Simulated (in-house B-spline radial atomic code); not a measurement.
# LDA VWN5 excitations of Lv V (Lv4+)

Method: LDA VWN5. Computed with an all-electron radial atomic-structure program (B-spline basis): linear response of the closed shell [Rn] 5f14 6d10 7s2 with the functional's adiabatic kernel; scalar-relativistic (spin-free one-electron X2C), finite nucleus, no spin-orbit coupling, no double excitations, S, P, D and F terms only; shells from n = 5 respond. Only terms of natural parity with L up to 3 were computed.

The configuration is carried over from the isoelectronic series.

Spin-orbit coupling is strong here, so these LS terms don't match observed levels.

Command:
```bash
python run_td.py task.json out
```
Settings (radii: box in bohr, nucleus in fm):
```
Z                        116
electrons                112
configuration            [Rn] 5f14 6d10 7s2
hamiltonian              x2c
method                   lda,vwn
box_radius               19.1
rms_radius               6.12259
intervals                70
```

Run time, properties included: 1.7 s on 1 thread of Intel(R) Xeon(R) 6975P-C (Granite Rapids) (shared host).

The lowest states, in the order of their Tamm-Dancoff energies; the method's threshold (minus the highest occupied level) is 57.07 eV. Labels give the largest channel, * marks a mixed state, and oscillator strengths are full-response dipole values. Semilocal kernels can invert the small singlet-triplet splittings of Rydberg terms. Energies in eV:

| state | full response | Tamm-Dancoff | oscillator strength |
| --- | --- | --- | --- |
| 7s → 7p 3P | 19.062 | 19.092 | - |
| 7s → 7p 1P | 21.075 | 21.310 | 1.18 |
| 6d → 7p 3P | 25.758 | 25.777 | - |
| 6d → 7p 3F | 25.897 | 25.909 | - |
| 6d → 7p 1F | 26.411 | 26.419 | - |
| 6d → 7p 1P | ? | ? | ? |
| 7s → 8s 3S | 33.40 | 33.40 | - |
| 7s → 8s 1S | 33.83 | 33.85 | - |
| 7s → 7d 3D | 34.90 | 34.91 | - |
| 7s → 7d 1D | ? | ? | - |
| 7s → 6f 3F | 35.79 | 35.81 | - |
| 7s → 6f 1F | 36.53 | 36.55 | - |
| 7s → 8p 3P | 39.65 | 39.65 | - |
| 7s → 8p 1P | 39.73 | 39.74 | 0.0241 |
| 6d → 8s 3D | 40.02 | 40.02 | - |
| 6d → 8s 1D | 40.20 | 40.21 | - |

**Question.** Where does 7s → 7d 1D lie?

**Answer.** At 35.05 eV in full response, 35.06 eV in Tamm-Dancoff.

**Question.** Where does 6d → 7p 1P lie?

**Answer.** At 27.694 eV in full response, 27.924 eV in Tamm-Dancoff, oscillator strength 1.7.

**Question.** How large is the singlet-triplet splitting of 7s → 7p (P terms) in Tamm-Dancoff?

**Answer.** 2.22 eV, from the unrounded values.

**Question.** What polarisabilities and dispersion coefficient does the method give?

**Answer.** Dipole 7.216 bohr³, quadrupole 15.67 bohr⁵, C6 55.55 hartree·bohr⁶ for two such species.
